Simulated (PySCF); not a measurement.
These compounds are isomers of formula C₄H₆N₂O.

A. SMILES O=C(/C=N\C=C)N
B. `CCc1ncno1`
C. SMILES CCc1nnco1

Spectrum 1. 13C{1H} NMR (computed): δ 164.4 (C), 154.2 (CH), 150.1 (CH), 90.8 (CH2).

Spectrum 2. 13C{1H} NMR (computed): δ 175.0 (C), 158.4 (CH), 23.9 (CH2), 17.1 (CH3).

Spectrum 3. 13C{1H} NMR (computed): δ 188.7 (C), 163.0 (CH), 25.1 (CH2), 16.9 (CH3).

PySCF calculation with coordinates at the GFN2-xTB level and NMR shieldings at PBE0/pcSseg-1/GIAO; equivalent nuclei averaged, a single conformation, in vacuum, relativity neglected.

Chemical shifts δ = σref − σ; 13C against TMS, all at this level. Acid and N–H amide carbonyl carbons lie up to 10 ppm further downfield in solution (hydrogen bonding). Shifts are as computed. Against solution values, carbons near 30 ppm lie about +3 ppm off and those near 130 ppm about +5 ppm (rms about the fit 2.1 ppm; single classes can miss by 10 ppm). Of 1328 compounds with measured shifts, 309 miss one by over three times the rms of a fit or turn the order of signals round; such compounds aren't used in these exercises. Signals without a measured value on file couldn't be tested in this way; 1H shifts scatter by 0.2 ppm about their fit, and single ones miss by 0.5 ppm. Groups on amide-type nitrogens are kept apart (slow C–N rotation).

**Question.** Match each spectrum to its structure.

**Answer.** 1–A, 2–C, 3–B.

- Spectrum 1 (A): 4 13C signals; δC 164.4 is an amide carbonyl carbon; δC 150.1 is an alkene CH.
- Spectrum 2 (C): 4 13C signals; δC 23.9 is an sp3 CH2 on an aromatic ring; δC 17.1 is a methyl carbon.
- Spectrum 3 (B): 4 13C signals; δC 25.1 is an sp3 CH2 on an aromatic ring; δC 16.9 is a methyl carbon.

Run times: 3 timed runs behind this (PBE0/pcSseg-1 NMR shielding; inputs of 13 atoms) took 16 to 25 s of wall time each, on one thread of Arm Neoverse N1 or Arm Neoverse V1 (where recorded). Some hosts were shared, so the times are rough.
